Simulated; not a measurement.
The numbers below are computed, except where a source is named.
The lithium ion Li2+, configuration 1s1 (the NIST ground configuration).

Level of theory: Dirac Kohn-Sham, LDA (Slater exchange, Perdew-Zunger correlation), spin-unpolarised, spherical densities, finite nucleus; Fermi nuclear charge, rms radius 2.444 fm (a radial shooting solver on a logarithmic mesh with Libxc functionals).

Energy parts (eV):
total: -116.224
kinetic: 115.143
electron-nucleus: -237.466
Hartree: 24.589
exchange-correlation: -18.491

Orbitals (lengths in bohr, moments of r in powers of bohr; r(90%) holds 90 % of the orbital's charge):
\begin{tabular}{lrrrrr}
orbital & occ. & eigenvalue (eV) & <1/r> & <r> & r(90%) \\ \hline
1s1/2 & 1 & -97.4293 & 2.909 & 0.5203 & 0.928 \\
2s1/2 & 0 & -18.2047 & 0.6423 & 2.309 & 3.55 \\
2p1/2 & 0 & -16.8818 & 0.6307 & 2.015 & 3.27 \\
2p3/2 & 0 & -16.8796 & 0.6306 & 2.015 & 3.27 \\
\end{tabular}

The highest occupied level is 1s1/2 at -97.429 eV. The density falls to 0.001 e/bohr^3 at r = 1.56 bohr. Summed over all electrons, <r^2> = 0.3636 bohr^2, which gives a Langevin (diamagnetic) susceptibility term of -0.288 x 10^-6 cm^3/mol.

Cost: the run behind this took 0.03 s on one thread (processor not recorded).
